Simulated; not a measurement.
O, 8 electrons, occupied as [He] 2s1 2p4 3s1 (not the ground configuration). All-electron calculation, non-relativistic Kohn-Sham, LDA (Slater exchange, Perdew-Zunger correlation), spin-polarised, spherical densities, point nucleus; open shells are filled with parallel spins first. Program: a radial shooting solver on a logarithmic mesh with Libxc functionals.

Normalised radial functions P(r) = r R(r), r in bohr:

r          1s up
0.006253  0.2550
0.009107  0.3630
0.01337   0.5151
0.01947   0.7147
0.02859   0.9758
0.04164   1.2815
0.06113   1.6131
0.08904   1.8882
0.1297    2.0075
0.1904    1.8547
0.2773    1.4088
0.4071    0.7987
0.5929    0.3075
0.8705    0.0647
1.268     0.0062
1.847     0.0002
2.711     0.0000
3.948     0.0000
5.797     0.0000
8.443     0.0000
12.4      0.0000
18.05     0.0000

1s up: eigenvalue -523.08 eV, 0 radial nodes, <r> = 0.201 bohr, 90 % of the charge inside 0.360 bohr.

Timing: the calculation behind this took 0.09 s of wall time on one thread (processor not recorded).
